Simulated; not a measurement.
Reactions of CH8OSi2, SMILES `OC[SiH2][SiH3]`.

Calculated with an electronic-structure code (gas phase, PBE0-D4/def2-TZVP geometries, no zero-point term in ΔE). CCSD(T)/CBS adds triple-zeta CCSD(T) − MP2 to the extrapolated MP2 energy (def2 sets, frozen cores). This one scheme is used for every species. DFT in def2-TZVPP. def2 core potentials past Kr. For As, Br, Ge, Sb, Sn outer-core shells are correlated without core-valence functions, which leaves a few kJ/mol of doubt a bond. Scalar relativity is left out up to krypton. Each species was taken in one conformer, which may not be the lowest.

```
                                                                         reaction  ωB97X-V (kcal/mol)  MP2/CBS(def2) (kcal/mol)
               `OC[SiH2][SiH3]` + `O=[CH][GeH3]` → `[SiH3][SiH2][GeH3]` + `O=CCO`               -19.3                     -19.1
        `OC[SiH2][SiH3]` + `O=CN1CO[SiH2]1` → `O=C[SiH2][SiH3]` + `OCN1CO[SiH2]1`                20.3                      20.6
                            `OC[SiH2][SiH3]` + `[SbH3]` → `OC[SiH2][SbH2]` + SiH₄                -8.4                     -13.1
              `OC[SiH2][SiH3]` + `F[SiH](F)Br` → `OC[SiH2]Br` + `F[SiH](F)[SiH3]`                 1.4                       1.7
                                      `OC[SiH2][SiH3]` + NH₃ → `N[SiH2]CO` + SiH₄               -12.8                     -14.3
                            `OC[SiH2][SiH3]` + `[AsH3]` → `OC[SiH2][AsH2]` + SiH₄                -7.6                     -10.6
`OC[SiH2][SiH3]` + `C#C[O][GeH2][SiH3]` → `C#C[SiH2]CO` + `[SiH3][O][GeH2][SiH3]`               -48.7                     -56.2
                      `OC[SiH2][SiH3]` + `[SiH3]S` → `OC[SiH2]S` + `[SiH3][SiH3]`                -3.0                      -3.1
                   `OC[SiH2][SiH3]` + `O[SiH2]S` → `O[SiH2]S[SiH2][SiH3]` + CH₃OH               -18.6                     -21.5
      `OC[SiH2][SiH3]` + `N[SiH](O)[SnH3]` → `OC[SiH2]O` + `N[SiH]([SiH3])[SnH3]`                 2.5                       1.6
```

Give the CCSD(T)/CBS values in the same order. (Estimate.)

The program gave: -19.0, 19.3, -10.5, 1.9, -12.5, -8.5, -53.3, -2.9, -19.7, 2.0 kcal/mol.

Largest T1 diagnostic: 0.016, for `O=C[SiH2][SiH3]`.

Wall-clock times of runs on species here (4 to 13 atoms): PBE0-D4/def2-TZVPP single point (29 runs), 0.35 to 6.5 s each on 2 to 4 threads, plus one NVIDIA H100 GPU for one of the runs; wB97X-V/def2-TZVPP single point (29 runs), 0.8 to 15 s each on 2 to 4 threads, plus one NVIDIA H100 GPU for one of the runs; PBE0-D4/def2-TZVP vibrational analysis (22 runs), 3.5 s to 4 min each on 2 to 4 threads; CCSD(T)/def2-TZVPP single point (29 runs), 0.95 s to 16 min each on 2 to 4 threads, plus one NVIDIA H100 GPU for one of the runs. They ran on various AMD EPYC, Arm Neoverse and Intel Xeon processors (where recorded). Some hosts and some GPUs were shared, so the times are rough. The program was a development build.
